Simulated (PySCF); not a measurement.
HBeBrO, singlet, geometry from GFN2-xTB (such geometries of metal compounds can be far from the true shape).

Input for PySCF:
```python
from pyscf import gto, scf, dft

mol = gto.Mole()
mol.atom = '''
    Be    0.11210168   -0.92076623    0.67923428
    Br   -0.06767155    0.63291658   -0.49255414
    O     0.20686525   -1.97252510    1.54611652
    H     0.26517551   -2.68881441    2.15352574
'''
mol.basis = 'sto-3g'
mol.verbose = 4
mol.max_memory = 1800
mol.build()

mf = dft.RKS(mol)
mf.xc = 'b3lyp'
mf = mf.density_fit(auxbasis='def2-universal-jkfit')
mf.kernel()
```

Problem. What does this run give for the Mulliken (on the basis functions themselves) charges in atom order, nuclear repulsion energy, dipole moment, total energy, HOMO-LUMO gap?

Solution. 
| Quantity | Result |
|---|---|
| Mulliken (on the basis functions themselves) charges in atom order | Be1 0.10, Br2 -0.06, O3 -0.31, H4 0.27 |
| nuclear repulsion energy | 104.7014 Eh |
| dipole moment | 3.06 D |
| total energy | -2635.472167 Ha |
| HOMO-LUMO gap | 9.26 eV |
